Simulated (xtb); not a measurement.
xtb input:

```bash
xtb mol.xyz --gfn 2 --ohess tight --chrg 1 --uhf 0
```
mol.xyz:
```
17

C     -2.55340198     0.23333750    -0.32634215
C     -1.36827427    -0.60911910     0.07995249
C     -0.06080399     0.15215925    -0.03625031
O      0.03825592     1.29372672    -0.45676931
C      1.23773390    -0.64051987     0.34644367
C      2.47111501     0.18020475     0.23666427
H     -2.62378588     1.11964687     0.25092166
H     -2.49323392     0.50337599    -1.40361234
H     -3.45644738    -0.36052485    -0.18198684
H     -1.46128146    -0.92276242     1.12658306
H     -1.30491476    -1.49734997    -0.48222487
H      1.08384581    -0.90816342     1.41916436
H      1.23594000    -1.48259026    -0.27887483
H      3.37409856    -0.41929802     0.48869626
H      2.45109975     1.14313789     0.80981667
H      2.58744181     0.50901001    -0.81852283
H      0.86247370     1.62016589    -0.88776459
```

Question: Which total energy does the run end on?

Answer: -19.93169 Eh (GFN2-xTB).

The run ends on a Cs structure of protonated pentan-3-one with one imaginary frequency (34i cm⁻¹), so this is the energy of a shallow saddle point, not of a minimum. It need not be the lowest isomer of its formula.
